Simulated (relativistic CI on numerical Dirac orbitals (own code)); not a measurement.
# What each ingredient does to the levels of Fl XIII

Base calculation: Dirac-Coulomb-Breit CI, orbitals from a KLI potential per configuration, model QED (radiative potential, 1s self-energy scaled to tabulated hydrogen-like ionisation energies up to Z = 110 and extrapolated), unscaled Slater integrals.

Configuration list (outside the closed core [Xe] 4f14 5d10 5f14 6s2): 6p6 6d2, 6p6 6d 7s, 6p6 7s2, 6p6 6d 6f, 6p5 6d3, 6p6 6d 7p, 6p6 7s 7p, 6p6 6f2, 6p6 6f 7s, 6p6 6d 6g, 6p6 5g2, 6p6 5g 7s, 6p6 7p2, 6p6 6d 5g, 6p6 6d 7d. Double excitations out of closed p, d and f shells are left out; levels of such configurations are missing from the list, as are those of other unlisted configurations, and high levels can miss mixing partners.

The lowest level and the first level of each name with at least 55 % of one term (blank where a level has no safe partner in the second run):

```csv
Level,Base (cm⁻¹),Shift (cm⁻¹)
6p6 6d2 3F_2,0,0
6p6 6d2 3P_0,24015,+1362
6p6 6d2 3F_3,47066,-393
6p6 6d2 1G_4,62388,+170
6p6 6d2 3P_1,62565,+327
6p6 6d2 3F_4,104071,-3
6p6 6d2 1S_0,137359,+3754
6p6 6d 7s 3D_1,218786,-749
6p6 6d 7s 3D_2,223863,-908
6p6 6d 7s 3D_3,269798,-755
6p6 6d 7s 1D_2,281089,-805
6p6 6d 7p 3F°_2,349272,+1419
6p6 7s2 1S_0,447831,+2736
6p5 6d3 5D°_0,451388,-947
```

At this charge energies of transitions that change n are usually good to better than 1 %, and those within a shell (Δn = 0) to a few per cent. Terms inside the open d or f shell come out 10 to 20 % too wide with unscaled integrals. Levels and lines within the n = 5 or 6 shells can be off by up to 10 % or somewhat more, and those that change n by about 2 %, since core polarisation is missing.

(1) One thing was changed in a second run, which moved the levels as shown. Which?
A. configuration mixing switched off
B. Breit term removed
C. QED terms removed

Results:

(1) A. Configuration mixing switched off. Without mixing, levels that were pushed by configurations of the same parity and J return to their single-configuration places.

LS names give the leading component of a level, which can be under half, so a name can repeat, a term be missing and a line seem to break the LS rules.

Two timed runs behind this needed 2.2 s of wall time each, on one thread of Arm Neoverse V1. The hosts were shared with other jobs, which can slow a run.
